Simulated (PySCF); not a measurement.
# Ionisation energy of Ac⁸³⁺ by level of theory

Ac⁸³⁺ [He] 2s2 2p2 (3P) → Ac⁸⁴⁺ [He] 2s2 2p1 (2P), as a difference of total energies. All numbers are calculated (PySCF 2.14, scalar relativity by spin-free X2C-1e, in an uncontracted even-tempered set (15 s from 70 bohr⁻², ratio 2.5; 11 p from 91 bohr⁻², ratio 2.5; 5 d from 330 bohr⁻², ratio 2.7; 4 f from 500 bohr⁻², ratio 2.7)). Correlated levels: nothing frozen; virtual orbitals above 40 to 60 times the deepest correlated orbital energy dropped. The calculations carry no spin-orbit coupling.

| method | ionisation energy (eV) |
| --- | --- |
| UHF | 26281.1 |
| LDA | 26269.9 |
| PBE | 26278.1 |
| PBE0 | 26279.1 |
| r2SCAN | 26286.5 |
| MN15 | 26285.6 |
| M06-L | 26284.7 |

Task: Estimate what MP2 (all electrons) gives.

Result: 26281.5 eV, closest to UHF among the rows shown.

Task: Estimate what SCS-MP2 (all electrons) gives.

Result: 26281.1 eV, closest to UHF among the rows shown.

Spin-orbit coupling is strong in these open shells (close to jj coupling). The scalar numbers leave it out and a first-order estimate fails, so it can dominate the gap to the real levels.

For this ion Breit and QED terms and the two-electron picture change, all absent here, outweigh the differences among the correlated methods.

For comparison: 28610 ± 190 eV (theoretical estimate listed by NIST; NIST Atomic Spectra Database, ionization energies).
